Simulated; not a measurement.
Input:

Input:
```yaml
crystal:
  periodic: [false, false, false]
  atoms:
    - {symbol: Bi, position_ang: [-0.12178988, -0.08764525, 0.18832819]}
    - {symbol: F, position_ang: [-0.32495132, 1.62226459, -0.87482024]}
    - {symbol: F, position_ang: [1.44812468, -0.81398062, -0.86198414]}
basis:
  gaussian:
    orbitals: def2-TZVPD
hamiltonian:
  xc: {name: PBE0}
total_charge: -1
magnetization: {spin_polarized: true, initial_magnetization: 2}
```

**Question.** Predict the final energy.

**Answer.** -414.27436 Eh (PBE0/def2-TZVPD). The basis has 136 functions.

This state (charge -1, triplet) is run at the relaxed geometry of the species with charge 0 and multiplicity 2.
